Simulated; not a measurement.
Series GeMeX3: r2SCAN-D4/def2-TZVP single points on relaxed structures, gas phase. Core potentials for I, no spin–orbit coupling. Binding counts from free atoms in the multiplicity of their measured ground term, without zero-point energy. A dash marks a value that wasn't run or was left out as unsound. The structures are stationary points that may keep the symmetry of their start. Remarks come from the PBE and PBE0 runs and from stability tests at other levels; not every state was tested. HOMO above LUMO (over both spins in singlets and doublets, within one spin in higher multiplets; at PBE or PBE0), or a gap under 0.15 eV within one spin, warns that the state may not be the lowest or that an electron is smeared out.

| species | atoms | state | geometry | HOMO (eV) | LUMO (eV) | gap (eV) | vertical triplet (eV) | binding per atom (eV) | point group (within 0.1 Å) | remarks |
| --- | --- | --- | --- | --- | --- | --- | --- | --- | --- | --- |
| GeMeI3 (CH3GeI3) | 8 | singlet | PBE-D4/def2-SVP | -6.74 | -3.32 | 3.41 | 3.24 | 3.05 | C3v | gap within one spin near zero at PBE or PBE0 (triplet) |
| GeMeF3 (CH3F3Ge) | 8 | singlet | PBE0-D4/def2-SVP | -9.33 | -0.82 | 8.51 | – | 3.96 | – | – |
| GeMe(OMe)3 (C4H12GeO3) | 20 | singlet | PBE-D4/def2-SVP | -6.47 | -0.06 | 6.41 | 6.19 | 3.95 | – | gap within one spin near zero at PBE or PBE0 (triplet), HOMO above LUMO (triplet) |
| GeMe(NHMe)3 (C4H15GeN3) | 23 | singlet | PBE-D4/def2-SVP | -4.99 | 0.45 | 5.44 | 5.02 | 3.77 | – | gap within one spin near zero at PBE or PBE0 (triplet), HOMO above LUMO (triplet) |
| GeMe(OiPr)3 (C10H24GeO3) | 38 | singlet | r2SCAN-D4/def2-SVP | -6.37 | 0.21 | 6.58 | 6.40 | 4.13 | – | gap within one spin near zero at PBE or PBE0 (triplet) |

The gap (eV) runs from 3.41 (GeMeI3) to 8.51 (GeMeF3). The vertical triplet (eV) runs from 3.24 (GeMeI3) to 6.40 (GeMe(OiPr)3).

Cost: 21 of the runs behind this (inputs of 8 to 38 atoms) needed 3.5 s to 2.5 min of wall time each (median 18 s), on 2 to 4 threads of various AMD EPYC, Arm Neoverse and Intel Xeon processors, plus one NVIDIA H100 GPU for 8 of the runs. Of these: PBE0-D4/def2-SVP relaxation (8 atoms), 11 s on 4 threads; PBE-D4/def2-SVP relaxation (3 runs, 8 to 23 atoms), 36 to 89 s each on 2 to 4 threads, plus one NVIDIA H100 GPU for one of the runs. The times give a sense of scale, and aren't a controlled comparison. The hosts and some GPUs were shared, and the program was a development build.
